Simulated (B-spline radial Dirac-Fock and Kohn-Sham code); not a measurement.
Level of theory: Dirac-Fock ΔSCF + Breit + QED; a radial B-spline solver. Free neutral atoms.

Problem. Order these X-ray lines by photon energy, lowest first.
A. Lu Lβ15
B. Ho Lγ4
C. Cf Lβ7
D. Ra Lγ3
E. Fr Lγ2
F. Bi Lβ2

Solution. A (9036.5 eV), B (9373.6 eV), F (12974.6 eV), E (17631.0 eV), D (18353.6 eV), C (19483.9 eV).

Values without a named source are computed, but for edge energies of neutral atoms, which are taken from tables.
